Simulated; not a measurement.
Born–Oppenheimer molecular dynamics of Cl2GeH6OSi (11 atoms, charge 0, multiplicity 1). It starts at the highest image of a converged band. Of that band: Neighbouring images differ by up to 1.5 eV, so the band resolves the path poorly. A vibrational analysis at the climbing image gives one clearly imaginary mode, 1184i cm⁻¹: a first-order saddle point.

Theory: RKS PBE/def2-SVP.

```
ensemble                      : NVE (velocity Verlet)
time step                     : 0.5 fs
steps asked                   : 200
starting velocities drawn for : 100 K
seed                          : 8985
```

Frames 2.5 fs apart, positions in Å, forces in eV/Å.

Velocities at 40 fs (Å/ps):

```
Ge -0.38 5.77 0.67
H -24.30 -25.46 0.18
Cl 1.04 0.54 -4.83
H 2.85 4.97 -3.38
Cl 2.69 -2.87 2.56
O -3.21 -9.01 8.39
Si -0.77 -5.93 -3.54
H -3.02 -5.85 -2.19
H -7.89 -10.42 -5.83
H 5.56 -19.07 4.14
H -4.55 30.02 4.24
```

```xyz
11
Properties=species:S:1:pos:R:3:forces:R:3 time_fs=40 energy_less_start_eV=-0.453 T=489
Ge 0.181 -0.037 -0.037 -0.34 0.84 -0.06
H 0.761 0.527 1.359 -0.12 -0.48 -0.23
Cl 1.819 0.911 -1.160 -0.01 -0.07 -0.21
H -1.234 0.589 -0.157 0.04 0.27 0.22
Cl -0.532 -1.462 -1.727 0.51 -0.33 0.60
O 0.307 -1.827 1.216 0.20 1.01 0.29
Si 0.259 -3.493 0.815 -0.05 -0.53 0.29
H 1.028 -3.745 -0.422 0.09 -0.09 -0.16
H 0.927 -4.061 2.028 0.10 -0.24 0.02
H -1.160 -3.947 0.795 -0.07 -0.01 -0.16
H 0.781 -1.510 2.030 -0.35 -0.38 -0.60
11
Properties=species:S:1:pos:R:3:forces:R:3 time_fs=42.5 energy_less_start_eV=-0.468 T=502
Ge 0.180 -0.022 -0.035 -0.57 0.38 -0.73
H 0.700 0.453 1.357 0.23 -0.13 0.25
Cl 1.822 0.913 -1.172 -0.11 -0.08 -0.03
H -1.227 0.611 -0.160 -0.02 0.32 0.16
Cl -0.524 -1.470 -1.720 0.51 -0.23 0.66
O 0.299 -1.847 1.238 0.00 1.02 -0.12
Si 0.257 -3.508 0.806 0.05 -0.39 0.52
H 1.024 -3.762 -0.433 0.09 -0.03 -0.15
H 0.911 -4.095 2.014 0.18 -0.27 0.05
H -1.149 -3.994 0.800 -0.15 0.06 -0.21
H 0.758 -1.451 2.020 -0.23 -0.65 -0.40
11
Properties=species:S:1:pos:R:3:forces:R:3 time_fs=45 energy_less_start_eV=-0.445 T=483
Ge 0.178 -0.007 -0.034 -0.75 0.12 -1.27
H 0.652 0.370 1.369 0.48 0.18 0.57
Cl 1.824 0.914 -1.184 -0.19 -0.09 0.13
H -1.220 0.650 -0.153 0.02 0.29 0.09
Cl -0.516 -1.477 -1.712 0.49 -0.09 0.75
O 0.291 -1.864 1.258 -0.79 0.05 -1.49
Si 0.255 -3.524 0.799 0.19 -0.32 0.67
H 1.024 -3.780 -0.452 -0.01 0.06 0.03
H 0.906 -4.145 2.003 0.15 -0.19 -0.07
H -1.147 -4.037 0.792 -0.10 0.16 -0.23
H 0.725 -1.426 1.993 0.50 -0.17 0.83
11
Properties=species:S:1:pos:R:3:forces:R:3 time_fs=47.5 energy_less_start_eV=-0.456 T=492
Ge 0.176 0.008 -0.034 -0.71 0.07 -1.13
H 0.632 0.297 1.412 0.45 0.32 0.24
Cl 1.826 0.915 -1.196 -0.26 -0.10 0.27
H -1.211 0.707 -0.141 0.13 0.20 0.04
Cl -0.507 -1.485 -1.703 0.46 0.07 0.83
O 0.281 -1.881 1.274 -0.60 -0.07 -1.18
Si 0.253 -3.541 0.793 0.27 -0.35 0.76
H 1.024 -3.796 -0.470 -0.08 0.13 0.17
H 0.909 -4.206 1.987 0.06 -0.05 -0.22
H -1.150 -4.071 0.771 0.01 0.24 -0.21
H 0.716 -1.417 2.005 0.28 -0.47 0.40
11
Properties=species:S:1:pos:R:3:forces:R:3 time_fs=50 energy_less_start_eV=-0.474 T=507
Ge 0.173 0.023 -0.035 -0.49 0.07 -0.58
H 0.638 0.243 1.468 0.27 0.39 -0.42
Cl 1.828 0.916 -1.208 -0.30 -0.11 0.36
H -1.195 0.776 -0.126 0.22 0.09 0.01
Cl -0.498 -1.493 -1.692 0.41 0.23 0.91
O 0.268 -1.897 1.286 -0.10 0.15 -0.32
Si 0.253 -3.559 0.789 0.25 -0.32 0.76
H 1.020 -3.804 -0.478 -0.06 0.15 0.16
H 0.916 -4.269 1.959 -0.01 0.06 -0.24
H -1.153 -4.091 0.738 0.05 0.26 -0.15
H 0.723 -1.436 2.040 -0.24 -0.97 -0.50
11
Properties=species:S:1:pos:R:3:forces:R:3 time_fs=52.5 energy_less_start_eV=-0.525 T=552
Ge 0.170 0.038 -0.037 -0.19 0.08 -0.22
H 0.661 0.212 1.500 0.10 0.39 -0.86
Cl 1.829 0.916 -1.219 -0.32 -0.10 0.39
H -1.166 0.850 -0.110 0.19 -0.01 -0.03
Cl -0.487 -1.501 -1.680 0.35 0.38 0.98
O 0.255 -1.913 1.295 -0.41 -0.53 -0.80
Si 0.252 -3.577 0.786 0.13 -0.13 0.65
H 1.013 -3.803 -0.477 0.05 0.13 0.01
H 0.923 -4.330 1.917 -0.01 0.09 -0.09
H -1.153 -4.095 0.696 0.01 0.21 -0.08
H 0.719 -1.508 2.052 0.10 -0.52 0.05
11
Properties=species:S:1:pos:R:3:forces:R:3 time_fs=55 energy_less_start_eV=-0.602 T=618
Ge 0.167 0.054 -0.038 0.07 0.08 -0.28
H 0.690 0.204 1.484 0.04 0.30 -0.85
Cl 1.830 0.917 -1.229 -0.32 -0.09 0.37
H -1.127 0.924 -0.096 0.06 -0.06 -0.08
Cl -0.477 -1.507 -1.666 0.29 0.51 1.04
O 0.240 -1.932 1.302 -0.68 -1.02 -1.17
Si 0.252 -3.596 0.785 -0.02 0.10 0.36
H 1.008 -3.795 -0.475 0.15 0.09 -0.13
H 0.929 -4.385 1.870 0.02 0.06 0.13
H -1.152 -4.087 0.649 -0.07 0.12 -0.01
H 0.722 -1.611 2.068 0.45 -0.08 0.62
11
Properties=species:S:1:pos:R:3:forces:R:3 time_fs=57.5 energy_less_start_eV=-0.688 T=691
Ge 0.163 0.069 -0.040 0.18 0.06 -0.84
H 0.722 0.213 1.419 0.13 0.14 -0.31
Cl 1.830 0.917 -1.239 -0.30 -0.07 0.32
H -1.083 0.994 -0.087 -0.10 -0.10 -0.13
Cl -0.465 -1.513 -1.650 0.22 0.62 1.08
O 0.223 -1.953 1.305 0.18 -0.69 0.25
Si 0.252 -3.614 0.784 -0.12 0.18 -0.11
H 1.013 -3.781 -0.480 0.16 0.05 -0.10
H 0.936 -4.436 1.830 0.01 0.05 0.28
H -1.156 -4.072 0.602 -0.09 0.00 0.05
H 0.746 -1.722 2.111 -0.28 -0.24 -0.49
11
Properties=species:S:1:pos:R:3:forces:R:3 time_fs=60 energy_less_start_eV=-0.693 T=695
Ge 0.160 0.084 -0.043 0.08 0.06 -1.70
H 0.763 0.231 1.337 0.35 -0.02 0.54
Cl 1.829 0.917 -1.248 -0.27 -0.03 0.23
H -1.046 1.058 -0.086 -0.20 -0.15 -0.15
Cl -0.453 -1.518 -1.633 0.16 0.71 1.10
O 0.207 -1.978 1.309 0.56 -0.73 0.87
Si 0.252 -3.632 0.784 -0.16 0.11 -0.59
H 1.026 -3.764 -0.490 0.07 0.00 0.07
H 0.944 -4.484 1.807 -0.07 0.12 0.28
H -1.164 -4.057 0.557 -0.01 -0.09 0.11
H 0.755 -1.845 2.130 -0.52 0.04 -0.75
11
Properties=species:S:1:pos:R:3:forces:R:3 time_fs=62.5 energy_less_start_eV=-0.666 T=672
Ge 0.157 0.100 -0.047 0.09 0.09 -2.02
H 0.824 0.247 1.284 0.35 -0.17 0.86
Cl 1.829 0.917 -1.257 -0.23 0.02 0.13
H -1.020 1.112 -0.093 -0.21 -0.24 -0.12
Cl -0.441 -1.522 -1.613 0.09 0.77 1.08
O 0.192 -2.005 1.315 -0.03 -0.93 0.02
Si 0.251 -3.650 0.782 -0.21 -0.04 -0.95
H 1.044 -3.747 -0.496 -0.01 -0.06 0.22
H 0.947 -4.525 1.800 -0.19 0.24 0.17
H -1.173 -4.047 0.518 0.11 -0.17 0.14
H 0.740 -1.965 2.112 0.23 0.49 0.46
11
Properties=species:S:1:pos:R:3:forces:R:3 time_fs=65 energy_less_start_eV=-0.661 T=668
Ge 0.154 0.116 -0.053 0.51 0.14 -1.45
H 0.903 0.254 1.279 -0.10 -0.29 0.30
Cl 1.827 0.918 -1.266 -0.19 0.07 0.04
H -1.006 1.153 -0.108 -0.17 -0.31 -0.04
Cl -0.429 -1.524 -1.592 0.03 0.79 1.03
O 0.178 -2.036 1.322 0.07 -0.80 0.21
Si 0.250 -3.668 0.777 -0.27 -0.15 -1.05
H 1.062 -3.734 -0.489 0.00 -0.14 0.20
H 0.939 -4.551 1.803 -0.25 0.28 0.09
H -1.175 -4.048 0.488 0.14 -0.25 0.14
H 0.733 -2.058 2.115 0.22 0.66 0.52
11
Properties=species:S:1:pos:R:3:forces:R:3 time_fs=67.5 energy_less_start_eV=-0.664 T=671
Ge 0.151 0.131 -0.059 1.01 0.08 -0.78
H 0.976 0.243 1.291 -0.61 -0.33 -0.33
Cl 1.826 0.918 -1.274 -0.15 0.13 -0.02
H -1.002 1.175 -0.125 -0.15 -0.31 0.03
Cl -0.417 -1.525 -1.569 -0.02 0.78 0.96
O 0.164 -2.070 1.330 0.78 -0.56 1.32
Si 0.248 -3.686 0.771 -0.31 -0.17 -0.90
H 1.080 -3.728 -0.471 0.09 -0.20 0.04
H 0.917 -4.562 1.812 -0.21 0.19 0.08
H -1.170 -4.063 0.466 0.07 -0.30 0.09
H 0.736 -2.112 2.144 -0.50 0.69 -0.49
```

Of the whole run (100 fs, mean temperature of the second half 812 K): The conserved energy stayed within 0.039 meV per atom of its start (net change 0.012 meV per atom), so the integration is sound. The kinetic energy rose, since the run started high on the potential surface and went downhill. It ends in pieces (Cl2GeH2 + H4OSi), so much of that is their flight and rotation, not heat. A run of 0.1 ps of so small a system gives no equilibrium averages. The orbitals stay closed-shell, which can raise the energy where a bond breaks towards radicals; this wasn't checked here.

Run time: 3.3 min on 4 threads of Intel(R) Xeon(R) Platinum 8488C (Sapphire Rapids) (shared host), peak memory 0.21 GiB.
